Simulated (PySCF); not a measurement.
Mass spectrum arithmetic for `[O]C(=O)c1ccco1`

Species: `[O]C(=O)C1=CC=CO1` [radical].

Calculated for natural abundance.

(1) Find the molar and monoisotopic masses of C5H3O3.

(2) What cluster does the singly charged cation M+ show when like nominal masses merge?

(3) What resolving power m/Δm just matches the spacing of the species with one 13C and with one 17O?

(4) How much CO2 and H2O would complete combustion of 10.00 mg give?

(5) Elemental analysis, calculated?

Results:

(1) For C5H3O3, with standard atomic weights, 3 × 15.999 + 5 × 12.011 + 3 × 1.008 = 111.076 g/mol. From the most abundant isotopes (16O, 12C, 1H), 3 × 15.994915 + 5 × 12.000000 + 3 × 1.007825 = 111.0082 u.

(2) 
| nominal mass | m/z (centroid) | relative intensity |
| --- | --- | --- |
| 111 | 111.0077 | 100.0 |
| 112 | 112.0111 | 5.6 |
| 113 | 113.0123 | 0.7 |

Cut off at 0.1 %. One electron mass, 0.00055 u, is taken off.

(3) They lie 0.00086 u apart at mass 112.01, so m/Δm is about 130000.

(4) 90.03 μmol of compound give 19.81 mg CO2 and 2.43 mg H2O.

(5) O 43.21 %, C 54.07 %, H 2.72 %.

Run time: the calculation behind this (11 atoms in its input) took 76 s of wall time on one thread (processor not recorded).
